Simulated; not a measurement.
Question: The lawrencium ion Lr40+, configuration [Kr] 4d10 4f14 5s2 5p1. Method: scalar-relativistic Kohn-Sham, BLYP, spin-unpolarised, spherical densities, point nucleus; computed with a radial shooting solver on a logarithmic mesh with Libxc functionals. Some entries of the table are withheld. Estimate them.

orbital  occ.  eigenvalue (eV)  <1/r> (bohr^-1)  <r> (bohr)
1s          2        -155796.5            154.8     0.01138
2s          2        -31621.74            36.49         (1)
2p          6        -25248.90            28.00     0.04631
3s          2        -9274.443              (2)      0.1236
3p          6        -7549.164            10.93         (3)
3d         10        -6335.113            9.981      0.1197
4s          2              (4)            5.860         (5)
4p          6        -2901.304            4.972      0.2873
4d         10        -2433.590            4.504         (6)
4f         14        -1977.543            4.187      0.2787
5s          2        -1718.681            2.977      0.4933
5p          1        -1502.751            2.613      0.5399

Answer: 
(1) 2s <r> (bohr): 0.04774
(2) 3s <1/r> (bohr^-1): 13.25
(3) 3p <r> (bohr): 0.1308
(4) 4s eigenvalue (eV): -3469.456
(5) 4s <r> (bohr): 0.2627
(6) 4d <r> (bohr): 0.2942

Time and hardware: the calculation behind this took 0.14 s on one thread (processor not recorded).
